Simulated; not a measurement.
Exchange energies: the exact (Fock) value of the Kohn-Sham orbitals and density-functional approximations, in hartree. Species: Mo [Kr] 4d5 5s1; Re [Xe] 4f14 5d5 6s2; Lr2+ [Rn] 5f14 7s1; Po4+ [Hg]; Cs [Xe] 6s1. Method: non-relativistic Kohn-Sham, exchange-only PBE, spin-polarised, spherical densities, point nucleus; computed with a radial shooting solver on a logarithmic mesh with Libxc functionals. Every spin shell is full or empty, so the densities are truly spherical. Functionals are evaluated on that one density, not self-consistently.

exact: Mo -119.742; Re -309.859; Lr2+ -519.425; Po4+ -372.001; Cs -183.993
LDA: Mo -113.55; Re -298.05; Lr2+ -502.00; Po4+ -358.06; Cs -175.37
PBE: Mo -119.28; Re -309.13; Lr2+ -517.87; Po4+ -370.66; Cs -183.20
PBEsol: Mo -116.91; Re -304.48; Lr2+ -511.17; Po4+ -365.37; Cs -179.93
revPBE: Mo -119.47; Re -309.41; Lr2+ -518.22; Po4+ -370.97; Cs -183.43
PW91: Mo -119.79; Re -310.35; Lr2+ -519.76; Po4+ -372.09; Cs -183.97
OPTX: Mo -121.03; Re -315.83; Lr2+ -530.96; Po4+ -379.20; Cs -186.39
WC: Mo -118.69; Re -308.22; Lr2+ -516.69; Po4+ -369.65; Cs -182.46
AM05: Mo -114.02; Re -298.69; Lr2+ -502.80; Po4+ -358.78; Cs -175.92
SOGGA: Mo -116.89; Re -304.45; Lr2+ -511.14; Po4+ -365.34; Cs -179.91
B86b: Mo -119.82; Re -310.23; Lr2+ -519.47; Po4+ -371.92; Cs -183.95
APBE: Mo -120.22; Re -311.02; Lr2+ -520.59; Po4+ -372.81; Cs -184.51
TPSS: Mo -119.55; Re -308.91; Lr2+ -517.04; Po4+ -370.30; Cs -183.38

Cost: 5 timed runs behind this took 0.31 to 0.58 s of wall time each (median 0.45 s), on one thread (processor not recorded).
